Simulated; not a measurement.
Species: Cu I. Configuration: [Ar] 3d10 4s1. Calculated with a radial shooting solver on a logarithmic mesh with Libxc functionals: scalar-relativistic Kohn-Sham, LDA (Slater exchange, Perdew-Wang correlation), spin-polarised, spherical densities, finite nucleus; open shells are filled with parallel spins first; Fermi nuclear charge, rms radius 3.8823 fm.

X-ray form factor f0, the Fourier transform of the density (f0(0) = 29):

sin(theta)/lambda (1/angstrom),f0 (electrons)
0.05,28.454
0.1,27.063
0.15,25.277
0.2,23.388
0.25,21.522
0.3,19.726
0.4,16.452
0.5,13.712
0.6,11.547
0.8,8.708
1,7.185
1.25,6.101
1.5,5.291
2,3.841

Time and hardware: the calculation behind this took 5.1 s of wall time on one thread (processor not recorded).
